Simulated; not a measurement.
Rf V, configuration [Rn] 5f14.

Method: Dirac Kohn-Sham, B86b exchange with PBE correlation, spin-unpolarised, spherical densities, point nucleus; computed with a radial shooting solver on a logarithmic mesh with Libxc functionals.

Energy parts (eV):
| part | energy |
|---|---|
| total | -1055214.64 |
| kinetic | 1416193.09 |
| electron-nucleus | -2836156.09 |
| Hartree | 381295.26 |
| exchange-correlation | -16546.91 |

Orbitals (lengths in bohr, moments of r in powers of bohr):
orbital  occ.  eigenvalue (eV)   <1/r>       <r^4>      <r>
1s1/2       2        -157835.3   158.3   9.751e-08  0.01119
2s1/2       2        -30994.83   41.25  0.00001234  0.04608
2p1/2       2        -29971.15   40.98   6.777e-06  0.03659
2p3/2       4        -22759.55   26.31  0.00001646  0.04864
3s1/2       2        -8144.486   14.67   0.0004407   0.1211
3p1/2       2        -7685.646   14.52   0.0003657   0.1129
3p3/2       4        -5971.026   10.61   0.0006949   0.1344
3d3/2       4        -5294.046   10.51   0.0004256   0.1151
3d5/2       6        -4976.654   9.847   0.0005052   0.1211
4s1/2       2        -2247.195   6.268    0.008464   0.2607
4p1/2       2        -2034.558   6.135    0.008378   0.2574
4p3/2       4        -1560.970   4.802     0.01469   0.2977
4d3/2       4        -1239.389   4.632     0.01438   0.2904
4d5/2       6        -1157.738   4.396     0.01660   0.3016
4f5/2       6        -734.1389   4.168     0.01470   0.2826
4f7/2       8        -710.9412   4.079     0.01572   0.2880
5s1/2       2        -561.4827   2.859      0.1326   0.5250
5p1/2       2        -472.1705   2.738      0.1511   0.5390
5p3/2       4        -345.3739   2.222      0.2689   0.6224
5d3/2       4        -218.2233   2.005      0.3955   0.6733
5d5/2       6        -199.7773   1.908      0.4657   0.7009
6s1/2       2        -115.7301   1.200       2.966    1.137
6p1/2       2         -87.9313   1.078       4.447    1.247
6p3/2       4         -66.7120  0.8651       9.084    1.492
5f5/2       6         -57.4196   1.434       1.931   0.9196
5f7/2       8         -54.4088   1.393       2.197   0.9464

The highest occupied level is 5f7/2 at -54.409 eV. For comparison, the ionisation energy in NIST's Atomic Spectra Database is 64 eV (theoretical). In exact Kohn-Sham theory the highest level is minus the ionisation energy, but local and semilocal functionals leave it too shallow, through self-interaction and a potential that decays too fast; potentials with the right tail come closer.

The run behind this took 0.29 s on one thread (processor not recorded).
